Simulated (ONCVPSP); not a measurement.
## Building the ONCV potential for P (Z = 15) (LDA (Perdew-Wang 92), scalar-relativistic).

phosphorus, optimised norm-conserving Vanderbilt (ONCV), made with ONCVPSP 4.0.1 (LDA (Perdew-Wang 92), scalar-relativistic). Core [Ne], reference 3s2 3p3. Waves: 3s: rc 1.20 bohr, ncon 4, nbas 9, qcut 5.6 1/bohr, 3 projectors, debl 1 Ha; 3p: rc 1.55 bohr, ncon 4, nbas 7, qcut 6.1 1/bohr, 2 projectors, debl 0.7 Ha. Local part: polynomial inside 0.80 bohr (lpopt 5, dvloc0 -1 Ha). Core correction: Teter function, fcfact 3.25, rcfact 1.65.

**Question.** Does this generation succeed?

**Answer.** No. ONCVPSP 4.0.1 stopped with "optimize: ERROR ps0norm > uunorm, code will stop": the continuity conditions at rc already need more norm inside rc than the all-electron wave has, so norm conservation cannot be met. It happened in the s channel.

The ONCVPSP run behind this lasted 0.26 s of wall time on one thread (processor not recorded).
